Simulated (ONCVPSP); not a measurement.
**PBE ONCV dataset for U (Z = 92), scalar-relativistic all-electron reference.**

U (Z = 92), optimised norm-conserving Vanderbilt (ONCV), made with ONCVPSP 4.0.1 (PBE, scalar-relativistic). Core [Xe] 4f14, reference 5d10 5f3 6s2 6p6 6d1.5 7s1.5. Waves: 6s+7s: rc 2.35 bohr, ncon 4, nbas 7, qcut 6.6 1/bohr, 2 projectors; 6p: rc 2.60 bohr, ncon 4, nbas 7, qcut 4.5 1/bohr, 2 projectors, debl 2 Ha; 5d+6d: rc 1.45 bohr, ncon 4, nbas 9, qcut 10.7 1/bohr, 2 projectors; 5f: rc 1.45 bohr, ncon 4, nbas 9, qcut 13.2 1/bohr, local. Local part: the f channel. Core correction: polynomial model core, fcfact 0.2.

All-electron outer shells of the reference configuration (PBE, scalar-relativistic, ld1.x):

```json
{"shell": "5p", "level (eV)": "-206.80", "outermost node (bohr)": "0.41", "outermost maximum (bohr)": "0.71"}
{"shell": "5d", "level (eV)": "-98.55", "outermost node (bohr)": "0.43", "outermost maximum (bohr)": "0.80"}
{"shell": "6s", "level (eV)": "-47.41", "outermost node (bohr)": "0.78", "outermost maximum (bohr)": "1.35"}
{"shell": "6p", "level (eV)": "-22.83", "outermost node (bohr)": "0.89", "outermost maximum (bohr)": "1.61"}
{"shell": "7s", "level (eV)": "-4.06", "outermost node (bohr)": "1.75", "outermost maximum (bohr)": "3.50"}
{"shell": "5f", "level (eV)": "-2.92", "outermost node (bohr)": "0.44", "outermost maximum (bohr)": "1.05"}
{"shell": "6d", "level (eV)": "-2.08", "outermost node (bohr)": "1.07", "outermost maximum (bohr)": "2.44"}
```

Task: Does the generator finish with these settings?

Result: Yes, a potential is produced and its reference levels are reproduced.

Task: Estimate the cutoffs (Ha) at which the residual kinetic energy of the hardest occupied pseudo-wave falls to 1 and 0.1 mHa per electron.

Result: 55 Ha and 64 Ha.

Task: What does a ghost test show?

Result: Ghosts flagged at negative energy: s at -326.9 eV, p at -61.0 eV; no localised positive-energy state flagged. A true bound ghost makes a file unfit for plane-wave use.

Task: Which valence shell sets the plane-wave cutoff?

Result: 5f: 55 Ha for 1 mHa per electron, against 43 Ha for 5d.

Task: Tests: 5d10 5f3 6s2 6p6 6d1 7s2; 5d10 5f3 6s2 6p6 6d1 7s1; 5d10 5f3 6s2 6p6 6d1 7s0; 5d10 5f4 6s2 6p6 6d1 7s0. Which has the largest error in its energy relative to the reference configuration, and how large is it?

Result: 5d10 5f4 6s2 6p6 6d1 7s0, with -27 meV (all-electron minus pseudo) on +7.00 eV.

Cost: the ONCVPSP run behind this took 7 s of wall time on one thread (processor not recorded).
